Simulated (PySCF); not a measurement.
In(Me)(OH)2(PH3) (CH8InO2P), SMILES P.[In]([CH3])([OH])[OH] (of its parts, which are bonded in the computed structure), neutral, multiplicity 1.

Geometry optimised at r2SCAN-D4/def2-SVP. The def2 effective core potentials stand for the cores of In; spin–orbit coupling is left out. The values are those of a single conformer.

Method: PySCF with IEF-PCM-ωB97X/def2-SVP.

The values are the electrostatic part of the solvation free energy, E(continuum) − E(gas) at the gas-phase geometry, in a cavity of scaled van der Waals radii (PySCF's table); cavitation and dispersion terms are not included. A continuum can't describe solvent molecules that bind to the metal. In vacuum the orbital gap is 11.36 eV. The dipole moment in vacuum is 2.85 D.

| solvent | ε | ΔG(elec) (kcal/mol) | dipole (D) | gap (eV) |
|---|---|---|---|---|
| water | 78.36 | -11.3 | 3.63 | 11.48 |
| ethylethanoate | 5.99 | -8.7 | 3.44 | 11.46 |
| dimethylsulfoxide | 46.83 | -11.1 | 3.62 | 11.48 |
